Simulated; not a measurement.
The numbers below are computed, except where a source is named.
Correlation energies from several functionals, in hartree. Species: Li2+ 1s1; Mo+ [Kr] 4d5; He [He]; Mo [Kr] 4d5 5s1; Mg2+ [Ne]. Level of theory: non-relativistic Kohn-Sham, exchange-only B88, spin-polarised, spherical densities, point nucleus (a radial shooting solver on a logarithmic mesh with Libxc functionals). Every spin shell is full or empty, so the densities are truly spherical. Functionals are evaluated on that one density, not self-consistently.

| functional | Li2+ | Mo+ | He | Mo | Mg2+ |
|---|---|---|---|---|---|
| PW92 | -0.034153 | -3.7953 | -0.11165 | -3.8119 | -0.81735 |
| PZ | -0.034279 | -3.7881 | -0.11147 | -3.8048 | -0.81437 |
| PBEsol | -0.0085624 | -2.3550 | -0.051428 | -2.3657 | -0.43965 |
| AM05 | -0.029822 | -3.5245 | -0.097083 | -3.5395 | -0.73677 |
| OP (B88) | 0 | -1.9287 | -0.051022 | -1.9275 | -0.41197 |
| SCAN | 0 | -2.0700 | -0.037673 | -2.0843 | -0.36458 |
| r2SCAN | 0 | -2.0849 | -0.037673 | -2.1019 | -0.36755 |
| B95 | 0 | -2.4969 | -0.041553 | -2.5012 | -0.43432 |

Time and hardware: 5 timed runs behind this needed 0.09 to 0.29 s of wall time each (median 0.15 s), on one thread (processor not recorded).
